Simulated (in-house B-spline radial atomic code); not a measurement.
Configurations of neutral astatine, with energies counted from [Xe] 4f14 5d10 6s2 6p5. Level of theory: Dirac-Hartree-Fock, average of configuration, Fermi nucleus of rms radius 5.53912 fm; calculated with an all-electron radial atomic-structure program (B-spline basis). Energies include first-order Breit, QED and recoil terms.

Occupations are held fixed; configurations that lie above the ionisation limit could autoionise.

| configuration | E - E(ref) (eV) | highest orbital | its <r> (bohr) |
| --- | --- | --- | --- |
| [Xe] 4f14 5d10 6s2 6p4 8d1 | 9.2509 | 8d5/2 | 31.7 |
| [Xe] 4f14 5d10 6s1 6p5 7f1 | 24.065 | 7f5/2 | 47.85 |
| [Xe] 4f13 5d10 6s2 6p5 8d1 | 209 | 8d3/2 | 30.99 |
| [Xe] 4f13 5d10 6s2 6p5 10s1 | 209.06 | 10s1/2 | 38.38 |
| [Kr] 4d9 4f14 5s2 5p6 5d10 6s2 6p5 7f1 | 521.89 | 7f5/2 | 47.87 |

Problem. Order these further configurations by energy, lowest first.
A. [Xe] 4f14 5d9 5f1 6s2 6p5
B. [Xe] 4f14 5d10 6s1 6p5 7d1
C. [Xe] 4f13 5d10 6s2 6p5 6d1
D. [Xe] 4f14 5d9 6s2 6p5 7f1
E. [Xe] 4f13 5d10 6s2 6p5 7d1

Solution. B (23.491 eV), A (44.978 eV), D (45.45 eV), C (207.89 eV), E (208.65 eV).

Problem. How far above the reference does [Xe] 4f14 5d9 6s2 6p6 lie?

Solution. 34.852 eV; its least bound orbital is 6p3/2 with <r> = 2.618 bohr.

Timing: 12 timed runs behind this took 1.8 to 8.8 s of wall time each (median 6.1 s), on one thread (processor not recorded).
